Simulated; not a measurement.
Bk, 97 electrons, occupied as [Rn] 5f9 6d2 (not the ground configuration). All-electron calculation, Dirac Kohn-Sham, BLYP, spin-unpolarised, spherical densities, finite nucleus; open shells are shared between the two j in proportion to 2j + 1; Fermi nuclear charge, rms radius 5.82 fm (estimated from 0.836 A^(1/3) + 0.57 fm). Program: a radial shooting solver on a logarithmic mesh with Libxc functionals.

Unscreened Slater integrals over Kohn-Sham orbitals (hartree). Large and small components are both included.

\begin{tabular}{lr}
integral & value \\ \hline
F0(6d5/2,6d5/2) & 0.20906 \\
F2(6d5/2,6d5/2) & 0.095857 \\
F4(6d5/2,6d5/2) & 0.059726 \\
F0(6d5/2,6d3/2) & 0.22418 \\
F2(6d5/2,6d3/2) & 0.10327 \\
G2(6d5/2,6d3/2) & 0.10279 \\
G4(6d5/2,6d3/2) & 0.064361 \\
F0(6d5/2,5f7/2) & 0.29014 \\
F2(6d5/2,5f7/2) & 0.069294 \\
F4(6d5/2,5f7/2) & 0.033766 \\
G1(6d5/2,5f7/2) & 0.042544 \\
G3(6d5/2,5f7/2) & 0.028643 \\
G5(6d5/2,5f7/2) & 0.020719 \\
F0(6d5/2,5f5/2) & 0.29154 \\
F2(6d5/2,5f5/2) & 0.066578 \\
F4(6d5/2,5f5/2) & 0.031744 \\
G1(6d5/2,5f5/2) & 0.037191 \\
G3(6d5/2,5f5/2) & 0.025766 \\
G5(6d5/2,5f5/2) & 0.018824 \\
F0(6d3/2,6d3/2) & 0.24223 \\
F2(6d3/2,6d3/2) & 0.11372 \\
F0(6d3/2,5f7/2) & 0.32738 \\
F2(6d3/2,5f7/2) & 0.087938 \\
G3(6d3/2,5f7/2) & 0.038888 \\
G5(6d3/2,5f7/2) & 0.028115 \\
F0(6d3/2,5f5/2) & 0.32929 \\
F2(6d3/2,5f5/2) & 0.084947 \\
G1(6d3/2,5f5/2) & 0.051461 \\
G3(6d3/2,5f5/2) & 0.035405 \\
F0(5f7/2,5f7/2) & 0.71758 \\
F2(5f7/2,5f7/2) & 0.34493 \\
F4(5f7/2,5f7/2) & 0.22217 \\
F6(5f7/2,5f7/2) & 0.16212 \\
F0(5f7/2,5f5/2) & 0.73306 \\
F2(5f7/2,5f5/2) & 0.35361 \\
F4(5f7/2,5f5/2) & 0.22811 \\
G2(5f7/2,5f5/2) & 0.35307 \\
G4(5f7/2,5f5/2) & 0.22784 \\
G6(5f7/2,5f5/2) & 0.16640 \\
F0(5f5/2,5f5/2) & 0.74930 \\
F2(5f5/2,5f5/2) & 0.36311 \\
F4(5f5/2,5f5/2) & 0.23469 \\
\end{tabular}

The run behind this took 0.42 s of wall time on one thread (processor not recorded).
